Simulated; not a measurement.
Consider the ligand exchange at a B–C bond: `BCS[SiH](F)Cl` + dimethylamine → `BN(C)C` + `CS[SiH](F)Cl`.

Calculated with an electronic-structure code (gas phase, PBE0-D4/def2-TZVP geometries, no zero-point term in ΔE). CCSD(T)/CBS adds triple-zeta CCSD(T) − MP2 to the extrapolated MP2 energy (def2 sets, frozen cores). DFT in def2-TZVPP. B3LYP here is the variant with VWN-RPA as its local correlation; programs differ in this. HSE06 is defined as in plane-wave codes. One conformer a species, not always the lowest. Close contacts that the SMILES don't draw, and that count in the energies: S···B 2.11 Å in `BCS[SiH](F)Cl`.

`BCS[SiH](F)Cl`:

Cartesian coordinates in Å:
```
B 0.451 1.381 -0.214
C -0.953 0.962 -0.719
S 0.153 -0.437 -1.242
Si 0.440 -1.526 0.577
F 0.468 -3.051 0.132
Cl -1.104 -1.269 1.870
H 1.158 2.083 -0.871
H 0.746 1.112 0.920
H -1.730 0.604 -0.053
H -1.348 1.382 -1.640
H 1.719 -1.242 1.240
```

`CNC`:

Cartesian coordinates in Å:
```
C -0.655 1.010 -0.104
N -0.326 -0.211 0.595
C 0.623 -1.028 -0.125
H -1.329 1.618 0.504
H -1.178 0.768 -1.034
H 0.222 1.626 -0.370
H 0.036 0.007 1.514
H 0.169 -1.379 -1.056
H 0.882 -1.908 0.467
H 1.556 -0.503 -0.392
```

`BN(C)C`:

Cartesian coordinates in Å:
```
B 0.222 1.564 -0.012
N 0.027 0.193 -0.002
C 1.107 -0.763 0.089
C -1.276 -0.427 -0.079
H -0.732 2.284 -0.090
H 1.338 1.992 0.056
H 0.997 -1.394 0.979
H 2.060 -0.241 0.144
H 1.116 -1.425 -0.785
H -1.467 -1.045 0.806
H -2.046 0.339 -0.146
H -1.347 -1.078 -0.959
```

`CS[SiH](F)Cl`:

Cartesian coordinates in Å:
```
C -0.636 -1.398 -0.027
S 0.930 -0.749 0.634
Si 0.727 1.284 0.169
F -0.483 1.950 0.960
Cl 0.299 1.579 -1.808
H -0.612 -2.474 0.140
H -1.487 -0.972 0.502
H -0.714 -1.200 -1.094
H 1.976 1.979 0.525
```

```
             level  ΔE (kJ/mol)  difference from CCSD(T)/CBS
       LDA (SPW92)       -122.7                         14.6
            PBE-D4       -125.0                         12.3
         revPBE-D4       -123.0                         14.3
           BLYP-D4       -142.9                         -5.6
         r2SCAN-D4       -131.4                          5.9
            B97M-V       -133.7                          3.6
           PBE0-D4       -128.2                          9.1
        r2SCANh-D4       -131.9                          5.4
        r2SCAN0-D4       -132.5                          4.8
          HSE06-D4       -128.1                          9.2
          BHLYP-D4       -149.6                        -12.3
      CAM-B3LYP-D4       -149.9                        -12.6
           ωB97X-V       -139.4                         -2.1
           ωB97M-V       -135.6                          1.7
            B2PLYP       -145.3                         -8.0
          PBE-QIDH       -131.7                          5.6
               PBE       -127.9                          9.4
            revPBE       -130.2                          7.1
              BLYP       -149.3                        -12.0
            r2SCAN       -132.0                          5.3
              PBE0       -130.7                          6.6
             B3LYP       -149.9                        -12.6
           r2SCANh       -132.6                          4.7
             HSE06       -130.5                          6.8
             BHLYP       -154.2                        -16.9
RPA@PBE/def2-TZVPP       -138.3                         -1.0
       HF/def2-SVP       -173.9                        -36.6
      MP2/def2-SVP       -149.9                        -12.6
     CCSD/def2-SVP       -155.8                        -18.5
  CCSD(T)/def2-SVP       -152.6                        -15.3
     HF/def2-TZVPP       -168.1                        -30.8
    MP2/def2-TZVPP       -133.4                          3.9
SCS-MP2/def2-TZVPP       -141.6                         -4.3
   CCSD/def2-TZVPP       -143.4                         -6.1
CCSD(T)/def2-TZVPP       -138.2                         -0.9
     HF/def2-QZVPP       -168.4                        -31.1
    MP2/def2-QZVPP       -133.0                          4.3
      HF/CBS(def2)       -168.4                        -31.1
     MP2/CBS(def2)       -132.5                          4.8
    CCSD/CBS(def2)       -142.5                         -5.2
       CCSD(T)/CBS       -137.3                            0
```

Largest T1 diagnostic among the species: 0.012.

In def2-TZVPP, CCSD(T) changes the Hartree–Fock value by +29.8 kJ/mol (the triples alone add +5.2 kJ/mol) and MP2 changes it by +34.7 kJ/mol. At CCSD(T), def2-SVP lies −15.3 kJ/mol from the extrapolated value and def2-TZVPP −0.9 kJ/mol.

CCSD(T)/CBS has its own doubt, a few kJ/mol and more with outer-core shells, so smaller differences from it don't rank the levels.

Wall times of runs on species here (9 to 12 atoms): revPBE-D4/def2-TZVPP single point (4 runs), 1.4 to 4.9 s each; BHLYP-D4/def2-TZVPP single point (4 runs), 1.7 to 6.5 s each; r2SCAN-D4/def2-TZVPP single point (4 runs), 2.9 to 10 s each; r2SCANh-D4/def2-TZVPP single point (4 runs), 2.7 to 11 s each; PBE0-D4/def2-TZVP relaxation (4 runs), 12 to 48 s each; CCSD(T)/def2-TZVPP single point (4 runs), 26 s to 6.4 min each. They ran on 2 to 4 threads of Arm Neoverse V1 (where recorded). Some hosts were shared, and the program was a development build.
